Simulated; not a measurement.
Pa2+, 89 electrons, occupied as [Rn] 5f2 6d1.

Calculated with a radial shooting solver on a logarithmic mesh with Libxc functionals: scalar-relativistic Kohn-Sham, Slater X-alpha with alpha = 0.607, spin-unpolarised, spherical densities, finite nucleus; Fermi nuclear charge, rms radius 5.6995 fm.

Energy parts (eV):
part                   energy
total              -738168.02
kinetic             863145.31
electron-nucleus  -1864652.64
Hartree             274200.44
exchange            -10861.14

Orbitals (lengths in bohr, moments of r in powers of bohr; <r^-3> diverges for s and p1/2):
orbital  occ.  eigenvalue (eV)   <1/r>  <r^-3>
1s          2        -112721.8   120.1       -
2s          2        -20985.62   28.29       -
2p          6        -17517.55   23.80   45230
3s          2        -5280.938   10.44       -
3p          6        -4315.313   9.169   10910
3d         10        -3458.438   8.520    1225
4s          2        -1339.868   4.552       -
4p          6        -1024.289   4.015    2849
4d         10        -700.6766   3.626   290.6
4f         14        -355.6863   3.279   64.34
5s          2        -303.0202   2.044       -
5p          6        -205.9451   1.764   665.1
5d         10        -102.6540   1.452   54.41
5f          2         -12.8283  0.8487   4.555
6s          2         -56.2606  0.8688       -
6p          6         -33.1504  0.6914   106.2
6d          1         -12.5811  0.4347   4.367

The highest occupied level is 6d at -12.581 eV. Summed over all electrons, <r^2> = 64.39 bohr^2, which gives a Langevin (diamagnetic) susceptibility term of -51 x 10^-6 cm^3/mol. The electron density at the nucleus is 6.263e+06 e/bohr^3 (large components only). For comparison, the ionisation energy in NIST's Atomic Spectra Database is 18.6 eV (semi-empirical). In exact Kohn-Sham theory the highest level is minus the ionisation energy, but local and semilocal functionals leave it too shallow, through self-interaction and a potential that decays too fast; potentials with the right tail come closer. The density falls to 0.001 e/bohr^3 at r = 4.18 bohr.

Beside tabulated values, note that spin-unpolarised runs miss the spin-polarisation part of the exchange energy of open shells, and scalar-relativistic runs lack spin-orbit coupling.

The run behind this took 0.23 s of wall time on one thread (processor not recorded).
